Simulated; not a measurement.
Results of a calculation; reference values are marked as such.
The berkelium ion Bk39+, configuration [Kr] 4d10 4f12. Level of theory: Dirac Kohn-Sham, PBE, spin-unpolarised, spherical densities, finite nucleus; open shells fill j = l - 1/2 first; Fermi nuclear charge, rms radius 5.82 fm (estimated from 0.836 A^(1/3) + 0.57 fm) (a radial shooting solver on a logarithmic mesh with Libxc functionals).

Radial electron density D(r) = 4 pi r^2 rho(r):

```
   r/bohr * D(r) (the largest magnitude, 189, reaches the edge; | marks zero)
0.0007593 |     *
 0.000863 |      *
0.0009808 |        *
 0.001115 |         *
 0.001267 |           *
  0.00144 |             *
 0.001637 |               *
  0.00186 |                 *
 0.002131 |                    *
 0.002422 |                       *
 0.002753 |                          *
 0.003129 |                             *
 0.003556 |                                *
 0.004042 |                                   *
 0.004593 |                                      *
 0.005221 |                                        *
 0.005934 |                                          *
 0.006744 |                                            *
 0.007665 |                                            *
 0.008711 |                                            *
 0.009901 |                                           *
  0.01125 |                                          *
  0.01279 |                                        *
  0.01454 |                                       *
  0.01652 |                                      *
  0.01878 |                                       *
  0.02134 |                                        *
  0.02426 |                                            *
  0.02757 |                                               *
  0.03158 |                                                   *
   0.0359 |                                                      *
   0.0408 |                                                      *
  0.04637 |                                                    *
   0.0527 |                                                 *
   0.0599 |                                             *
  0.06808 |                                            *
  0.07737 |                                             *
  0.08794 |                                                *
  0.09995 |                                                   *
   0.1136 |                                                    *
   0.1291 |                                                 *
   0.1467 |                                           *
   0.1668 |                                    *
   0.1895 |                                *
   0.2154 |                                *
   0.2448 |                                   *
   0.2783 |                                    *
   0.3163 |                                *
   0.3595 |                         *
   0.4086 |                 *
   0.4681 |        *
    0.532 |   *
   0.6046 | *
   0.6872 *
    0.781 *
   0.8877 *
    1.009 *
    1.147 *
```

D(r) has 4 maxima, at r = 0.00798, 0.0392, 0.110, 0.272 bohr, and minima at 0.0168, 0.0692, 0.200 bohr, inside which lie 2.10, 10.86, 30.70 electrons.

Run time: the run behind this took 0.13 s on one thread (processor not recorded).
